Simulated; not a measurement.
Results of a calculation; reference values are marked as such.
The europium ion Eu2+, configuration [Xe] 4f7. Level of theory: scalar-relativistic Kohn-Sham, BP86, spin-polarised, spherical densities, point nucleus; open shells are filled with parallel spins first (spin-orbit coupling, left out, can overturn this in heavy ions) (a radial shooting solver on a logarithmic mesh with Libxc functionals).

Normalised radial functions P(r) = r R(r), r in bohr:

| r | 4d down |
|---|---|
| 0.003095 | 0.0002 |
| 0.004194 | 0.0004 |
| 0.005684 | 0.0010 |
| 0.007703 | 0.0022 |
| 0.01044 | 0.0050 |
| 0.01415 | 0.0111 |
| 0.01918 | 0.0244 |
| 0.02599 | 0.0517 |
| 0.03494 | 0.1030 |
| 0.04736 | 0.1970 |
| 0.06418 | 0.3472 |
| 0.08698 | 0.5465 |
| 0.1179 | 0.7328 |
| 0.1598 | 0.7657 |
| 0.2165 | 0.4734 |
| 0.2934 | -0.1840 |
| 0.3945 | -0.9294 |
| 0.5347 | -1.3589 |
| 0.7246 | -1.2136 |
| 0.9821 | -0.7277 |
| 1.331 | -0.2933 |
| 1.804 | -0.0749 |
| 2.445 | -0.0108 |
| 3.313 | -0.0007 |
| 4.455 | 0.0000 |
| 6.037 | 0.0000 |
| 8.182 | 0.0000 |
| 11.09 | 0.0000 |

4d down: eigenvalue -144.41 eV, 1 radial node at r = 0.273 bohr, <r> = 0.655 bohr, 90 % of the charge inside 0.986 bohr.

The run behind this took 0.34 s (wall time) on one thread (processor not recorded).
